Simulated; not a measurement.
Reactions of C2H6FNSi (`C=N[SiH2]CF`).

Computed with an electronic-structure code on PBE0-D4/def2-TZVP structures; ΔE is electronic, products minus reactants. CCSD(T)/CBS is the MP2 limit (def2-TZVPP, def2-QZVPP) plus CCSD(T) − MP2 in def2-TZVPP, frozen cores. This one scheme is used for every species. Double bonds are as drawn, so ΔE can hold a change between cis and trans. Functionals use def2-TZVPP. Triplets are unrestricted, without spin–orbit coupling. For Br, Ge, Se outer-core shells are correlated without core-valence functions, which leaves a few kJ/mol of doubt a bond. Scalar relativity is left out up to krypton. Each species was taken in one conformer, which may not be the lowest. Close contacts that the SMILES don't draw, and that count in the energies: Al···F 2.09 Å in `F[CH2][Al]1[CH2][CH2]1`.

```csv
reaction,B2PLYP (kcal/mol)
`C=N[SiH2]CF` + NH₃ → `N[SiH2]CF` + `C=N`,-2.2
`C=N[SiH2]CF` → `C[SiH2]/N=C/F`,-24.8
`C=N[SiH2]CF` + `[SiH3][AlH][Al]1[CH2][CH2]1` → `C=N[SiH2][AlH][SiH3]` + `F[CH2][Al]1[CH2][CH2]1`,12.2
`C=N[SiH2]CF` → `C=N[SiH2]F` + `[CH2]` (triplet),49.7
`C=N[SiH2]CF` + `N[SiH3]` → `C=N[SiH2]N[SiH3]` + `CF`,-20.7
`C=N[SiH2]CF` + H₂Se → `FC[SiH2][SeH]` + `C=N`,-4.5
`C=N[SiH2]CF` + `[F][GeH]([Cl])[Br]` → `FC[SiH2]Br` + `C=[N][GeH]([F])[Cl]`,1.5
`C=N[SiH2]CF` + `O[SiH](O)N[SiH3]` → `C=N[SiH2]N[SiH3]` + `O[SiH](O)CF`,3.6
`C=N[SiH2]CF` → `N/C(F)=C/[SiH3]`,-1.3
`C=N[SiH2]CF` + H₂ → `C=N[SiH2]C` + H–F,-32.0
```

Give the CCSD(T)/CBS values in the same order. (An estimate is asked.)

Computed: -2.3, -23.9, 11.6, 51.3, -21.4, -6.0, -0.1, 3.6, -0.7, -33.9 kcal/mol.

Largest T1 diagnostic: 0.017, for `[SiH3][AlH][Al]1[CH2][CH2]1`.

Wall-clock times of runs on species here (2 to 13 atoms): PBE0-D4/def2-TZVPP single point (24 runs), 0.05 to 5 s each; MP2/def2-QZVPP single point (16 runs), 11 to 39 s each; PBE0-D4/def2-TZVP relaxation (24 runs), 0.15 s to 4 min each; PBE0-D4/def2-TZVP vibrational analysis (20 runs), 0.15 s to 3.7 min each. They ran on 2 to 4 threads of various AMD EPYC, Arm Neoverse and Intel Xeon processors (where recorded). Some hosts were shared with other jobs. The program was a development build.
